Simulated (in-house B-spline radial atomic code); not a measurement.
Orbital energies and mean radii along the 28-electron series, configuration [Ar] 3d10. The effective charge is n√(-2ε), a non-relativistic measure. Computed with an all-electron radial atomic-structure program (B-spline basis): Dirac-Hartree-Fock, average of the configuration, finite nuclei.

```json
{"ion": "Am67+", "Z": "95", "energy of 2p3/2 (Eh)": "-845.26", "mean radius of 2p3/2 (bohr)": "0.053791", "energy of 3d5/2 (Eh)": "-296.1", "mean radius of 3d5/2 (bohr)": "0.13035", "energy of 3p1/2 (Eh)": "-365.32", "mean radius of 3p1/2 (bohr)": "0.12856", "effective charge of 2p3/2": "82.232"}
{"ion": "Cm68+", "Z": "96", "energy of 2p3/2 (Eh)": "-866.43", "mean radius of 2p3/2 (bohr)": "0.053148", "energy of 3d5/2 (Eh)": "-304.34", "mean radius of 3d5/2 (bohr)": "0.12869", "energy of 3p1/2 (Eh)": "-376.6", "mean radius of 3p1/2 (bohr)": "0.12644", "effective charge of 2p3/2": "83.255"}
{"ion": "Bk69+", "Z": "97", "energy of 2p3/2 (Eh)": "-887.88", "mean radius of 2p3/2 (bohr)": "0.052518", "energy of 3d5/2 (Eh)": "-312.69", "mean radius of 3d5/2 (bohr)": "0.12708", "energy of 3p1/2 (Eh)": "-388.13", "mean radius of 3p1/2 (bohr)": "0.12435", "effective charge of 2p3/2": "84.28"}
{"ion": "Cf70+", "Z": "98", "energy of 2p3/2 (Eh)": "-909.61", "mean radius of 2p3/2 (bohr)": "0.051901", "energy of 3d5/2 (Eh)": "-321.15", "mean radius of 3d5/2 (bohr)": "0.1255", "energy of 3p1/2 (Eh)": "-399.92", "mean radius of 3p1/2 (bohr)": "0.1223", "effective charge of 2p3/2": "85.305"}
{"ion": "Es71+", "Z": "99", "energy of 2p3/2 (Eh)": "-931.61", "mean radius of 2p3/2 (bohr)": "0.051297", "energy of 3d5/2 (Eh)": "-329.73", "mean radius of 3d5/2 (bohr)": "0.12396", "energy of 3p1/2 (Eh)": "-411.97", "mean radius of 3p1/2 (bohr)": "0.12029", "effective charge of 2p3/2": "86.33"}
{"ion": "Fm72+", "Z": "100", "energy of 2p3/2 (Eh)": "-953.9", "mean radius of 2p3/2 (bohr)": "0.050705", "energy of 3d5/2 (Eh)": "-338.42", "mean radius of 3d5/2 (bohr)": "0.12246", "energy of 3p1/2 (Eh)": "-424.29", "mean radius of 3p1/2 (bohr)": "0.11831", "effective charge of 2p3/2": "87.357"}
{"ion": "Md73+", "Z": "101", "energy of 2p3/2 (Eh)": "?", "mean radius of 2p3/2 (bohr)": "?", "energy of 3d5/2 (Eh)": "?", "mean radius of 3d5/2 (bohr)": "?", "energy of 3p1/2 (Eh)": "?", "mean radius of 3p1/2 (bohr)": "?", "effective charge of 2p3/2": "?"}
{"ion": "No74+", "Z": "102", "energy of 2p3/2 (Eh)": "?", "mean radius of 2p3/2 (bohr)": "?", "energy of 3d5/2 (Eh)": "?", "mean radius of 3d5/2 (bohr)": "?", "energy of 3p1/2 (Eh)": "?", "mean radius of 3p1/2 (bohr)": "?", "effective charge of 2p3/2": "?"}
{"ion": "Lr75+", "Z": "103", "energy of 2p3/2 (Eh)": "?", "mean radius of 2p3/2 (bohr)": "?", "energy of 3d5/2 (Eh)": "?", "mean radius of 3d5/2 (bohr)": "?", "energy of 3p1/2 (Eh)": "?", "mean radius of 3p1/2 (bohr)": "?", "effective charge of 2p3/2": "?"}
{"ion": "Rf76+", "Z": "104", "energy of 2p3/2 (Eh)": "-1045.84", "mean radius of 2p3/2 (bohr)": "0.048452", "energy of 3d5/2 (Eh)": "-374.31", "mean radius of 3d5/2 (bohr)": "0.11678", "energy of 3p1/2 (Eh)": "-476.45", "mean radius of 3p1/2 (bohr)": "0.11072", "effective charge of 2p3/2": "91.47"}
```

(1) Fill in the row of Md73+.

(2) Fill in the row of No74+.

(3) Fill in the row of Lr75+.

(4) How does the screening of 2p3/2 change?

Answers

(1) energy of 2p3/2 (Eh): -976.46; mean radius of 2p3/2 (bohr): 0.050125; energy of 3d5/2 (Eh): -347.22; mean radius of 3d5/2 (bohr): 0.12099; energy of 3p1/2 (Eh): -436.89; mean radius of 3p1/2 (bohr): 0.11637; effective charge of 2p3/2: 88.384.

(2) energy of 2p3/2 (Eh): -999.31; mean radius of 2p3/2 (bohr): 0.049556; energy of 3d5/2 (Eh): -356.14; mean radius of 3d5/2 (bohr): 0.11955; energy of 3p1/2 (Eh): -449.78; mean radius of 3p1/2 (bohr): 0.11446; effective charge of 2p3/2: 89.412.

(3) energy of 2p3/2 (Eh): -1022.43; mean radius of 2p3/2 (bohr): 0.048998; energy of 3d5/2 (Eh): -365.17; mean radius of 3d5/2 (bohr): 0.11815; energy of 3p1/2 (Eh): -462.96; mean radius of 3p1/2 (bohr): 0.11258; effective charge of 2p3/2: 90.44.

(4) Z less the effective charge goes from 12.77 at Z = 95 to 12.53 at Z = 104; as the effective charge is taken from the energy by the non-relativistic formula, relativistic binding enters this too.

Run times: 10 timed runs behind this took 0.24 to 0.86 s of wall time each (median 0.55 s), on one thread (processor not recorded).
